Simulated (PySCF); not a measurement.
```xyz
15

N      2.7958     0.2562     0.1698
C      2.0206    -0.4026    -0.6475
C      0.5977    -0.2311    -0.3456
C     -0.2482    -1.3524    -0.3962
C     -1.6018    -1.2338    -0.1022
C     -2.1509     0.0166     0.1901
C     -1.3331     1.1457     0.2016
C      0.0317     1.0232    -0.0472
H      2.4621     0.8033     0.9767
H      3.8032     0.2539     0.0393
H      0.1845    -2.3183    -0.6672
H     -2.2422    -2.1192    -0.1235
H     -3.2204     0.1124     0.3923
H     -1.7623     2.1295     0.4085
H      0.6633     1.9167    -0.0490
```

Charge 0, multiplicity 1.

Question: Give the Mulliken and meta-Löwdin atomic charges from PySCF with B3LYP-D3(BJ)/def2-TZVP // PBE0-D4/def2-SVP.

Answer: 
```
atom  Mulliken (e)  meta-Löwdin (e)
----  ------------  ---------------
N1           -0.28            -0.26
C2           -0.19            -0.17
C3            0.21            -0.01
C4           -0.21            -0.11
C5           -0.09            -0.11
C6           -0.12            -0.12
C7           -0.10            -0.11
C8           -0.23            -0.14
H9            0.19             0.20
H10           0.25             0.25
H11           0.12             0.12
H12           0.11             0.12
H13           0.11             0.12
H14           0.11             0.12
H15           0.12             0.11
```
